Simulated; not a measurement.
An input meant for pentafluorobenzenesulfonate (C6SO3F5⁻) (charge -1, singlet; with a point charge).

```yaml
crystal:
  periodic: [false, false, false]
  atoms:
    - {symbol: O, position_ang: [2.858596, 0.932715, -1.061365]}
    - {symbol: S, position_ang: [2.565671, -0.086134, -0.010703]}
    - {symbol: O, position_ang: [2.942368, -1.484880, -0.352955]}
    - {symbol: O, position_ang: [2.849065, 0.329142, 1.394627]}
    - {symbol: C, position_ang: [0.669933, -0.079342, -0.016537]}
    - {symbol: C, position_ang: [-0.129810, -1.195500, -0.295101]}
    - {symbol: F, position_ang: [0.383034, -2.398518, -0.589581]}
    - {symbol: C, position_ang: [-1.536236, -1.113980, -0.280942]}
    - {symbol: F, position_ang: [-2.290606, -2.198772, -0.551533]}
    - {symbol: C, position_ang: [-2.164197, 0.102247, 0.016228]}
    - {symbol: F, position_ang: [-3.507579, 0.188061, 0.031728]}
    - {symbol: C, position_ang: [-1.381121, 1.232777, 0.298211]}
    - {symbol: F, position_ang: [-1.988433, 2.402193, 0.583865]}
    - {symbol: C, position_ang: [0.018581, 1.128771, 0.278472]}
    - {symbol: F, position_ang: [0.710724, 2.241230, 0.555586]}
basis:
  gaussian: {orbitals: cc-pVDZ, point_charges: [{charge: 2.00, position_ang: [6.116, -0.263, -0.736]}]}
total_charge: -1
hamiltonian: {xc: {name: TPSS}}
scf: {omitted_lower_state_checks: [starts]}
output: {forces: true}
```

```sh
$ dft run in.yaml --threads 4 --pin off --events-out ev --progress --plain --max-ram 6963MiB
```

Output, abridged:

```
Error: YAML parse error: error: line 22 column 19: hamiltonian.xc: no functional is named "TPSS"; the names, which are not case-sensitive, are SVWN5, SPW92, PBE, PBE0, PBEsol, revPBE, revPBE0, RPBE, rPW86-PBE, HSE06, wPBEh, LC-wPBE, HISS, HF, BLYP, B3LYP, B3LYP5, BHLYP, CAM-B3LYP, r2SCAN, r2SCANh, r2SCAN0, r2SCAN50, B97, wB97, wB97X, wB97X-V, B97M-V, wB97M-V, B2PLYP, B2GP-PLYP, PBE0-DH, PBE-QIDH
20 |   gaussian: {orbitals: cc-pVDZ, point_charges: [{charge: 2.00, position_ang: [6.116…
21 | total_charge: -1
22 | hamiltonian: {xc: {name: TPSS}}
23 | scf: {omitted_lower_state_checks: [starts]}
24 | output: {forces: true}
```

In this input the method's name isn't one that the program takes here. The input was rejected before any iteration.

Timing: the run behind this (15 atoms in its input) lasted 0.05 s of wall time on 4 threads of Arm Neoverse V1. The host was shared, so the time is rough. The program was a development build.
